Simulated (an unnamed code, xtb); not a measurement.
One start relaxed at several levels (xtb for GFN2-xTB, else the unnamed code in def2-TZVP; correlated levels with the program's default frozen cores; the unnamed code runs unrestricted): [Li(Me)]+ (intended: bonds Li1–C2, C2–H3, C2–H4, C2–H5), all coordinates scaled by 0.88.

```xyz
5

Li     0.3814    -1.5278    -0.0660
C     -0.0259     0.1038     0.0045
H      0.7166     0.6915    -0.1731
H     -0.3657     0.3765     0.8639
H     -0.7065     0.3559    -0.6293
```
Charge +1, spin multiplicity 2.

Bonds are judged by distance (1.2 times the sum of covalent radii, 1.32 for bridging hydrogen, 1.5 where pieces are held stiffly; atoms across a flat four-ring of two O, N, S or halogen bridges, and doubly bridged s-block atoms, are not joined).

The multiplicity alone is fixed; the levels may sit in different spatial states.

| level | first stationary point | lowering from it (kcal/mol) | final structure | point group | C–Li bonds (Å) | C–H bonds (Å) | lowest mode (cm⁻¹) | rough cost (core-s, shared machine) |
|---|---|---|---|---|---|---|---|---|
| GFN2-xTB | minimum | 0.0 | same bonds | C3v | 2.251 | 1.082 | 292 | - |
| HF | minimum | 0.0 | same bonds | C3v | 2.301 | 1.077 | 262 | 7 |
| MP2 | minimum | 0.0 | same bonds | C3v | 2.301 | 1.083 | 261 | 20 |
| CCSD(T) | minimum | 0.0 | same bonds | C3v | 2.293 | 1.087 | 257 | 200 |

GFN2-xTB: This xTB method has no spin polarisation; the multiplicity only sets the occupations.
HF: At the end point <S²> = 0.76.
MP2, CCSD(T): At the end point <S²> of the reference = 0.76.
MP2, CCSD(T): Frozen core orbitals: 1, fewer than the noble-gas cores hold.
